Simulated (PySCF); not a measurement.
Isomers of C3H5F3O, mass 114.029 u with the commonest isotopes. The calculation used PySCF 2.14.0, PBE0-D3(BJ)/def2-SVP geometry optimisation, gas phase. One conformer each, none proved a minimum here; rigid rotors.

Question: Order these by dipole moment, smallest first.
A. `[CH3:1][O:2][CH2:3][C:4]([F:5])([F:6])[F:7]` with C1–O2–C3–C4 -86° (2,2,2-trifluoroethyl methyl ether)
B. `[F:1][CH2:2][O:3][C@H:4]([F:5])[CH2:6][F:7]` with F1–C2–O3–C4 -74°, C2–O3–C4–F5 -78°, O3–C4–C6–F7 -69°
C. `[OH:1][CH2:2][CH2:3][C:4]([F:5])([F:6])[F:7]` with H–O1–C2–C3 -68°, O1–C2–C3–C4 -179°

Answer: B (1.53 D), C (1.91 D), A (2.08 D).

Question: Order these by rotational constant A, smallest first.
A. `[OH:1][CH2:2][CH2:3][C:4]([F:5])([F:6])[F:7]` with H–O1–C2–C3 -68°, O1–C2–C3–C4 -179° (CF3(CH2)2OH)
B. `[CH3:1][O:2][CH2:3][C:4]([F:5])([F:6])[F:7]` with C1–O2–C3–C4 -86° (2,2,2-trifluoroethyl methyl ether)
C. `[F:1][CH2:2][O:3][C@H:4]([F:5])[CH2:6][F:7]` with F1–C2–O3–C4 -74°, C2–O3–C4–F5 -78°, O3–C4–C6–F7 -69°

Answer: C (3584 MHz), B (4654 MHz), A (5054 MHz).

Question: Order these by radius of gyration √(Σ m r²/M), largest first.
A. `[F:1][CH2:2][O:3][C@H:4]([F:5])[CH2:6][F:7]` with F1–C2–O3–C4 -74°, C2–O3–C4–F5 -78°, O3–C4–C6–F7 -69°
B. `[CH3:1][C@H:2]([OH:3])[C:4]([F:5])([F:6])[F:7]` with C1–C2–O3–H 179° (CF3CH(OH)CH3)
C. `[CH3:1][O:2][CH2:3][C:4]([F:5])([F:6])[F:7]` with C1–O2–C3–C4 -86° (2,2,2-trifluoroethyl methyl ether)

Answer: A (1.873 Å), C (1.718 Å), B (1.629 Å).

```json
{"SMILES": "FCO[C@H](F)CF", "point group": "C1", "Ia (u·Å²)": "141.02", "Ib (u·Å²)": "281.39", "Ic (u·Å²)": "377.92", "κ": "-0.59", "μa (D)": "0.19", "μb (D)": "1.51", "μc (D)": "0.18"}
{"SMILES": "OCCC(F)(F)F", "point group": "–", "Ia (u·Å²)": "99.99", "Ib (u·Å²)": "345.97", "Ic (u·Å²)": "350.15", "κ": "-0.99", "μa (D)": "1.10", "μb (D)": "1.08", "μc (D)": "1.13"}
{"SMILES": "C[C@H](O)C(F)(F)F", "point group": "C1", "Ia (u·Å²)": "142.56", "Ib (u·Å²)": "208.10", "Ic (u·Å²)": "254.21", "κ": "-0.43", "μa (D)": "0.78", "μb (D)": "0.04", "μc (D)": "1.29"}
{"SMILES": "COCC(F)(F)F", "point group": "C1", "Ia (u·Å²)": "108.59", "Ib (u·Å²)": "277.34", "Ic (u·Å²)": "287.31", "κ": "-0.96", "μa (D)": "1.47", "μb (D)": "0.17", "μc (D)": "1.46"}
```

Timing: 4 timed runs behind this (PBE0-D3(BJ)/def2-SVP geometry optimisation; inputs of 12 atoms) needed 35 s to 2.5 min of wall time each, on one thread of Arm Neoverse N1 or Arm Neoverse V1 (where recorded). Some hosts were shared with other jobs, which can slow a run.
